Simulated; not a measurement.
Consider the substitution at a C–Sn bond: `[CH3][SnH]([CH3])[Cl]` + `C=C(O)S` → `C=C(S)OC` + `[CH3][SnH2][Cl]`.

Calculated with an electronic-structure code (gas phase, PBE0-D4/def2-TZVP geometries, no zero-point term in ΔE). CCSD(T)/CBS adds triple-zeta CCSD(T) − MP2 to the extrapolated MP2 energy (def2 sets, frozen cores). DFT in def2-TZVPP. def2 core potentials past Kr. For Sn outer-core shells are correlated without core-valence functions, which leaves a few kJ/mol of doubt a bond. Each species was taken in one conformer, which may not be the lowest.

Problem. Is it downhill or uphill in electronic energy at CCSD(T)/CBS, and by how much? (Best estimate.)

Solution. The calculation gave: Uphill: ΔE = +19.2 kcal/mol.

Problem. What do these levels give: ωB97M-V, B2PLYP, CCSD(T)/def2-TZVPP, SCS-MP2/def2-QZVPP, HF/CBS(def2), MP2/CBS(def2)? (Best estimate.)

Solution. The calculation gave: ωB97M-V 17.1, B2PLYP 17.1, CCSD(T)/def2-TZVPP 17.6, SCS-MP2/def2-QZVPP 18.7, HF/CBS(def2) 14.4, MP2/CBS(def2) 20.7 kcal/mol.

Largest T1 diagnostic among the species: 0.012.

In def2-TZVPP, CCSD(T) changes the Hartree–Fock value by +3.3 kcal/mol (the triples alone add +0.2 kcal/mol) and MP2 changes it by +4.8 kcal/mol.

Wall times of runs on species here (8 to 11 atoms): PBE0-D4/def2-TZVPP single point (4 runs), 2.1 to 2.9 s each; PBE0-D4/def2-TZVP vibrational analysis (3 runs), 74 s to 2.3 min each. They ran on 2 to 4 threads of various AMD EPYC and Arm Neoverse processors (where recorded). Some hosts were shared with other jobs. The program was a development build.
